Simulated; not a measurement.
Reactions of `C[AsH]N[SiH3]`.

Program: an electronic-structure code. Geometries: PBE0-D4/def2-TZVP. ΔE: electronic, gas phase. CBS: MP2 limit from def2 TZ/QZ plus the TZ coupled-cluster correction, frozen cores. Functionals use def2-TZVPP. For As outer-core shells are correlated without core-valence functions, which leaves a few kJ/mol of doubt a bond. Scalar relativity is left out up to krypton. One conformer a species, not always the lowest.

```
                                                                    reaction  ωB97X-V (kJ/mol)  PBE0-D4 (kJ/mol)
`C[AsH]N[SiH3]` + `C[CH2][AlH][CH3]` → `C[CH2][AlH][CH2]C` + `[SiH3]N[AsH2]`                40                41
              `C[AsH]N[SiH3]` + `F[BH][AlH2]` → `C[AsH][AlH2]` + `FBN[SiH3]`              -242              -251
         `C[AsH]N[SiH3]` + `[SiH3]BB1CC1` → `C[AsH]B1CC1` + `[SiH3]BN[SiH3]`              -140              -139
                  `C[AsH]N[SiH3]` + `BC(=C)C` → `C=C(C)BC` + `[SiH3]N[AsH2]`               -30               -32
```

Problem. Give the CCSD(T)/CBS values in the same order. (Estimate.)

Solution. Computed: 44, -249, -145, -27 kJ/mol.

Largest T1 diagnostic: 0.016, for `[SiH3]BB1CC1`.

Wall times of runs on species here: PBE0-D4/def2-TZVP vibrational analysis (8 runs), 33 s to 5 min each. They ran on 2 to 4 threads of various Arm Neoverse and Intel Xeon processors (where recorded). Some shared hosts; development build.
